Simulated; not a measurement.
All-electron atom: the fermium ion Fm52+ in [Kr] 4d10 4f2.

All-electron calculation, Dirac Kohn-Sham, PBE, spin-unpolarised, spherical densities, point nucleus; open shells are shared between the two j in proportion to 2j + 1. Program: a radial shooting solver on a logarithmic mesh with Libxc functionals.

Energy parts (Ry):
part                        energy
total                  -66095.4738
kinetic                 86759.0943
electron-nucleus      -166137.7323
Hartree                 14191.0613
exchange-correlation     -907.8970

Orbitals (lengths in bohr, moments of r in powers of bohr; <r^-3> diverges for s and p1/2):
orbital,occ.,eigenvalue (Ry),<r^-3>,small-component weight
1s1/2,2,-10667.03,-,1.56e-01
2s1/2,2,-2209.673,-,3.74e-02
2p1/2,2,-2141.233,-,3.75e-02
2p3/2,4,-1710.700,48060,3.05e-02
3s1/2,2,-708.5718,-,1.31e-02
3p1/2,2,-678.1797,-,1.31e-02
3p3/2,4,-575.2855,12620,1.11e-02
3d3/2,4,-530.0504,2256,1.09e-02
3d5/2,6,-510.2644,1649,1.04e-02
4s1/2,2,-307.9329,-,5.51e-03
4p1/2,2,-294.1585,-,5.41e-03
4p3/2,4,-261.9194,4109,4.71e-03
4d3/2,4,-241.3104,730.8,4.53e-03
4d5/2,6,-235.1692,523.1,4.37e-03
4f5/2,0.857143,-210.2768,145.2,4.04e-03
4f7/2,1.14286,-208.3599,135.1,3.98e-03

The highest occupied level is 4f7/2 at -2834.9 eV. The density falls to 0.001 e/bohr^3 at r = 0.83 bohr. Summed over all electrons, <r^2> = 2.152 bohr^2, which gives a Langevin (diamagnetic) susceptibility term of -1.7 x 10^-6 cm^3/mol. For comparison, the ionisation energy in NIST's Atomic Spectra Database is 2850 eV (theoretical). In exact Kohn-Sham theory the highest level is minus the ionisation energy, but local and semilocal functionals leave it too shallow, through self-interaction and a potential that decays too fast; potentials with the right tail come closer.

Beside tabulated values, note that spin-unpolarised runs miss the spin-polarisation part of the exchange energy of open shells.

Timing: the calculation behind this took 0.13 s of wall time on one thread (processor not recorded).
